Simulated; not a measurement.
Ionisation ladder of plutonium, from Pu to Pu21+. Each ion is in the ground configuration listed by NIST, and IE = E(next ion) - E(this ion). All-electron calculation, Dirac Kohn-Sham, exchange-only PBE, spin-unpolarised, spherical densities, finite nucleus; open shells fill j = l - 1/2 first; Fermi nuclear charge, rms radius 5.8948 fm. Program: a radial shooting solver on a logarithmic mesh with Libxc functionals.

\begin{tabular}{lrrrrrrrr}
species & configuration & E (hartree) & IE, Delta-SCF (eV) & -e(HOMO) (eV) & HOMO & IE, NIST (eV) & kind & error (eV) \\ \hline
Pu & [Rn] 5f6 7s2 & -29663.9188 & 5.743 & 1.162 & 5f5/2 & 6.026 & exp. & -0.282 \\
Pu+ & [Rn] 5f6 7s1 & -29663.7077 & 11.263 & 7.152 & 5f5/2 & 11.5 & semi-emp. & -0.237 \\
Pu2+ & [Rn] 5f6 & -29663.2938 & 20.496 & 14.167 & 5f5/2 & 21.1 & semi-emp. & -0.604 \\
Pu3+ & [Rn] 5f5 & -29662.5406 & 34.390 & 27.159 & 5f5/2 & 35.0 & semi-emp. & -0.610 \\
Pu4+ & [Rn] 5f4 & -29661.2768 & 49.793 & 41.868 & 5f5/2 & 49 & theory & +0.793 \\
Pu5+ & [Rn] 5f3 & -29659.4469 & 76.737 & 57.924 & 5f5/2 & 80 & theory & -3.263 \\
Pu6+ & [Hg] 5f3 6p5 & -29656.6269 & 90.026 & 72.332 & 5f5/2 & 95 & theory & -4.974 \\
Pu7+ & [Hg] 5f3 6p4 & -29653.3185 & 103.69 & 87.266 & 5f5/2 & 109 & theory & -5.3 \\
Pu8+ & [Hg] 5f3 6p3 & -29649.5079 & 117.71 & 102.69 & 5f5/2 & 124 & theory & -6.3 \\
Pu9+ & [Hg] 5f3 6p2 & -29645.1822 & 128.40 & 118.58 & 5f5/2 & 139 & theory & -10.6 \\
Pu10+ & [Hg] 5f2 6p2 & -29640.4635 & 148.62 & 138.37 & 5f5/2 & 159 & theory & -10.4 \\
Pu11+ & [Hg] 5f1 6p2 & -29635.0018 & 169.64 & 159.00 & 5f5/2 & 179 & theory & -9.4 \\
Pu12+ & [Hg] 6p2 & -29628.7676 & 201.91 & 193.37 & 6p1/2 & 200 & theory & +1.9 \\
Pu13+ & [Hg] 6p1 & -29621.3477 & 219.17 & 210.49 & 6p1/2 & 219 & theory & +0.2 \\
Pu14+ & [Hg] & -29613.2932 & 262.00 & 252.70 & 6s1/2 & 258 & theory & +4.0 \\
Pu15+ & [Xe] 4f14 5d10 6s1 & -29603.6648 & 280.79 & 271.35 & 6s1/2 & 278 & theory & +2.8 \\
Pu16+ & [Xe] 4f14 5d10 & -29593.3458 & 388.16 & 374.40 & 5d5/2 & 389 & theory & -0.8 \\
Pu17+ & [Xe] 4f14 5d9 & -29579.0812 & 415.97 & 401.99 & 5d5/2 & 416 & theory & 0.0 \\
Pu18+ & [Xe] 4f14 5d8 & -29563.7945 & 444.22 & 430.03 & 5d5/2 & 444 & theory & +0.2 \\
Pu19+ & [Xe] 4f14 5d7 & -29547.4697 & 472.89 & 458.49 & 5d5/2 & 474 & theory & -1.1 \\
Pu20+ & [Xe] 4f14 5d6 & -29530.0911 & 501.98 & 487.37 & 5d5/2 & 503 & theory & -1.0 \\
Pu21+ & [Xe] 4f14 5d5 & -29511.6438 & 531.46 & 516.65 & 5d5/2 & 532 & theory & -0.5 \\
\end{tabular}

Reference values: NIST Atomic Spectra Database (exp. = measured, semi-emp. = semi-empirical, theory = theoretical value adopted there). The ionisation energy per charge of the ion left behind rises most, in proportion, at Pu16+ ([Xe] 4f14 5d10), from 17.549 to 22.833 eV. Against the entries that are not theoretical the mean signed error is -2.8 % and the largest -4.7 %. Spin polarisation and multiplet splitting are left out, so open shells lie too high by an amount that depends on their filling.

Beside tabulated values, note that spin-unpolarised runs miss the spin-polarisation part of the exchange energy of open shells.

Cost: 23 timed runs behind this took 0.19 to 0.28 s of wall time each (median 0.23 s), on one thread (processor not recorded).
